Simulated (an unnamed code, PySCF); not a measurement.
Gas-phase reaction (SMILES): FCF [difluoromethane] → F[CH]F + H atom; the C-H bond at the site shown breaks (other sites are not compared here).

Each molecule is optimised on its own at B3LYP-D3(BJ)/def2-TZVP (unnamed code). Cores are frozen in the correlated levels unless marked. Open shells are spin-unrestricted. No spin-orbit coupling. Non-relativistic. CBS marks a two-point X^-3 extrapolation of the correlation energy; Hartree-Fock from the larger set. [CCSD(T)-MP2]/basis is that difference in the basis named. Thermal terms are rigid-rotor harmonic-oscillator values from B3LYP-D3(BJ) frequencies (PySCF) at 298.15 K and 1 atm. 1 Eh = 627.5095 kcal/mol. Atoms have translation alone. Electronic entropy comes from spin alone.

| species | E, RI-MP2/CBS(aug-cc-pVTZ,aug-cc-pVQZ)+[CCSD(T)-MP2]/aug-cc-pVTZ (unnamed code) (Eh) | E, r2SCAN-D4/def2-TZVPD (unnamed code + dftd4) (Eh) | H - E (Eh) | G - E (Eh) |
|---|---|---|---|---|
| FCF | -238.82417 | -238.98707 | 0.03671 | 0.00869 |
| F[CH]F | -238.14965 | -238.32402 | 0.02304 | -0.00604 |
| H atom | -0.49995 | -0.49993 | 0.00236 | -0.01065 |

Work out ΔE and ΔH, ΔG, ΔS and the equilibrium constant at 298.15 K at the first level, then ΔH at the second.


1. ΔE = [(-238.14965) + (-0.49995)] - [(-238.82417)] = 0.17457 Eh = 109.5 kcal/mol at RI-MP2/CBS(aug-cc-pVTZ,aug-cc-pVQZ)+[CCSD(T)-MP2]/aug-cc-pVTZ.
2. The terms H - E add up to -0.01131 Eh, so ΔH = (0.17457 + (-0.01131))×627.5095 = 102.4 kcal/mol.
3. The terms G - E add up to -0.02538 Eh, so ΔG = 93.6 kcal/mol, and ΔS = (-0.01131 - (-0.02538))×627509.5/298.15 = 29.6 cal/(mol K).
4. log10 K = -ΔG/(RT ln 10) = -68.6, with RT ln 10 = 1.3642 kcal/mol.
5. With ΔH and ΔS taken as constant, ΔG changes sign near ΔH/ΔS = 3460 K, a rough figure that leaves out heat capacities.
6. At r2SCAN-D4/def2-TZVPD the same steps give ΔE = 102.4 and ΔH = 95.3 kcal/mol, a shift of -7.1 from the first level.
7. These values are not checked against measurement here, since the tables used lack a sound gas-phase enthalpy of formation for at least one species.
